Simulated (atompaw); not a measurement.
Pseudopotential generation for Mo: PAW (atompaw), LDA (PW92), scalar-relativistic.

Input for atompaw 4.2.0.5:

```
Mo 42
LDA-PW scalarrelativistic loggrid 1500 logderivrange -5 5 251
5 5 4 0 0 0
5 0 0.5
5 1 0.5
4 2 5
0 0 0
c
c
c
c
v
c
c
v
v
c
v
2
3.00 2.90 2.85 2.05
y
3.6
n
n
y
2
n
modrrkj vanderbiltortho besselshape
3 0 ultrasoft
3.00
3.00
1.50
3.00
2.60
3.00
PWSCFOUT
UPFDX 0.0125d0 UPFXMIN -7.d0 UPFZMESH 42.d0
END
```

Command:

```bash
atompaw < Mo.input > Mo.log
```

Output (summary file):

```
Completed calculations for Mo (AE)

 Exchange-correlation type: LDA, Perdew-Wang correlation

 Radial integration grid is logarithmic
 r0 =   2.0453037E-04 h =   8.5902757E-03   n =      1500 rmax =   8.0000000E+01

 Scalar relativistic calculation

 AEatom converged in  35 iterations
   nz     =  42.00
   delta  =       2.958077368243E-16

 All Electron Orbital energies:
  n  l      occupancy      energy
  1  0      2.0000000E+00 -1.4549701E+03
  2  0      2.0000000E+00 -2.0558517E+02
  3  0      2.0000000E+00 -3.4992932E+01
  4  0      2.0000000E+00 -4.7866309E+00
  5  0      5.0000000E-01 -3.5314883E-01
  2  1      6.0000000E+00 -1.8393368E+02
  3  1      6.0000000E+00 -2.7898195E+01
  4  1      6.0000000E+00 -2.8881706E+00
  5  1      5.0000000E-01 -1.1512895E-01
  3  2      1.0000000E+01 -1.6315743E+01
  4  2      5.0000000E+00 -3.3748464E-01

 Total energy
   Total                    :    -8088.72125277612577

 ---
 Completed calculations for Mo (SC)

 Exchange-correlation type: LDA, Perdew-Wang correlation

 Radial integration grid is logarithmic
 r0 =   2.0453037E-04 h =   8.5902757E-03   n =      1500 rmax =   8.0000000E+01

 Scalar relativistic calculation

 SCatom converged in   4 iterations
   nz     =  42.00
   delta  =       4.099661729780E-16

 Valence Electron Orbital energies:
  n  l      occupancy      energy
   5  0      5.0000000E-01 -3.5314883E-01
   4  1      6.0000000E+00 -2.8881705E+00
   5  1      5.0000000E-01 -1.1512895E-01
   4  2      5.0000000E+00 -3.3748463E-01

 Total energy
   Total                    :    -8088.72125276360475
   Valence                  :     -315.28701146480057

 PAW parameters:
       lmax =            2
         rc =    3.0055958373128777
        irc =         1118
   rc_shape =    2.9040675236359768
    rc_vloc =    2.8545967131509236
    rc_core =    2.0595189634594719
   Vloc: Non norm-conserving form with l= 3;e=   0.0000E+00
   Projector type: modified RKKJ projectors + Vanderbilt ortho.
   Bessel compensation charge shape zeroed at   2.9041E+00

 Number of basis functions     6
 No.   n  nodes  l      Energy         Cp coeff         Occ
  1    5    4    0   -0.3531488E+00 -0.9582579E+01  0.5000000E+00
  2  999    5    0    0.3600000E+01 -0.1358971E+00  0.0000000E+00
  3    4    2    1   -0.2888171E+01 -0.4781704E+01  0.6000000E+01
  4    5    3    1   -0.1151290E+00 -0.3878421E+03  0.5000000E+00
  5    4    1    2   -0.3374846E+00  0.3232842E+01  0.5000000E+01
  6  999    2    2    0.2000000E+01  0.8047986E+00  0.0000000E+00

 Eigenvalues of overlap operator (in the basis of projectors):
    1        3.99103272E-03
    2        9.12605227E-01
    3        1.48739960E+00
    4        5.01780368E+00
    5        8.43764460E+00
    6        5.21971517E+06

 Orbital leakage outside PAW augmentation regions
   orb  is_core?  %out_of_sphere
   1 0    T           0.00
   2 0    T           0.00
   3 0    T           0.00
   4 0    T           0.05
   5 0    F          60.81
   2 1    T           0.00
   3 1    T           0.00
   4 1    F           0.29
   5 1    F          86.60
   3 2    T           0.00
   4 2    F          13.60

 Summary of PAW energies
   Total valence energy     :   -315.28701178123276
   Smooth energy            :     19.14089492162318
   One center               :   -334.42790670285592
   Smooth kinetic           :     31.28493639282303
   Vloc energy              :     -3.65091581290306
   Smooth exch-corr         :    -10.33803289522033
   One-center xc            :   -228.02574870035627
```

The run took about 10 s on one core of a shared server CPU.
